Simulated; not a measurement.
Reactions of CH₅SSb (`[CH3][SbH][SH]`).

Isolated molecules relaxed with PBE0-D4/def2-TZVP; ΔE leaves out vibrations. CCSD(T)/CBS adds triple-zeta CCSD(T) − MP2 to the extrapolated MP2 energy (def2 sets, frozen cores). DFT in def2-TZVPP. Elements past krypton have def2 core potentials. For Ge, Sb, Sn outer-core shells are correlated without core-valence functions, which leaves a few kJ/mol of doubt a bond. Scalar relativity is left out up to krypton. One conformer a species, not always the lowest. Close contacts that the SMILES don't draw, and that count in the energies: B···O 1.69 Å in `OCBBCl`.

| reaction | CCSD(T)/CBS(def2) (kcal/mol) |
| --- | --- |
| `[CH3][SbH][SH]` + `C[SiH2][SiH](N)O` → `C[SiH2][SbH][SH]` + `C[SiH](N)O` | -16.6 |
| `[CH3][SbH][SH]` + `BN[SiH2]O` → `BN[SiH2]OC` + `[SH][SbH2]` | 21.0 |
| `[CH3][SbH][SH]` + `[NH2][GeH]([OH])[F]` → `[CH3][SbH][NH2]` + `[OH][GeH]([F])[SH]` | 9.6 |
| `[CH3][SbH][SH]` + `OCBBCl` → `[CH3][SbH][CH2]O` + `SBBCl` | -4.0 |
| `[CH3][SbH][SH]` + `C=C([SiH3])CF` → `[F][SbH][SH]` + `C=C([SiH3])CC` | -25.0 |
| `[CH3][SbH][SH]` + `[F][SnH]([SH])[Cl]` → `C[S][SnH]([F])[Cl]` + `[SH][SbH2]` | ? |
| `[CH3][SbH][SH]` + `O[SiH2][SiH3]` → `[SH][SbH2]` + `CO[SiH2][SiH3]` | ? |
| `[CH3][SbH][SH]` + `F[CH]1[CH2][Al]1[SiH3]` → `[CH3][Sb]([SiH3])[SH]` + `F[CH]1[CH2][AlH]1` | -4.9 |
| `[CH3][SbH][SH]` + `[NH2][GeH2][NH2]` → `[CH3][Sb]([NH2])[SH]` + `[NH2][GeH3]` | 2.9 |
| `[CH3][SbH][SH]` + `[CH3][GeH2][CH2]N` → `[CH3][SbH][CH2]N` + `[CH3][GeH2][SH]` | ? |

Q: Fill in the missing values. (An estimate is asked.)

A: the program gave: `[CH3][SbH][SH]` + `[F][SnH]([SH])[Cl]` → `C[S][SnH]([F])[Cl]` + `[SH][SbH2]`: +8.6 kcal/mol; `[CH3][SbH][SH]` + `O[SiH2][SiH3]` → `[SH][SbH2]` + `CO[SiH2][SiH3]`: +19.2 kcal/mol; `[CH3][SbH][SH]` + `[CH3][GeH2][CH2]N` → `[CH3][SbH][CH2]N` + `[CH3][GeH2][SH]`: +1.0 kcal/mol.

Largest T1 diagnostic: 0.015, for `SBBCl`.

Wall times of runs on species here (5 to 15 atoms): PBE0-D4/def2-TZVPP single point (29 runs), 1.1 to 4.6 s each on 2 to 4 threads; PBE0-D4/def2-TZVP relaxation (29 runs), 8 to 60 s each on 2 to 4 threads; PBE0-D4/def2-TZVP vibrational analysis (19 runs), 34 s to 2.9 min each on 2 to 4 threads; CCSD(T)/def2-TZVPP single point (29 runs), 2.4 s to 9.9 min each on 2 to 4 threads, plus one NVIDIA H100 GPU for 3 of the runs. They ran on various AMD EPYC, Arm Neoverse and Intel Xeon processors (where recorded). Some hosts and some GPUs were shared, and the program was a development build.
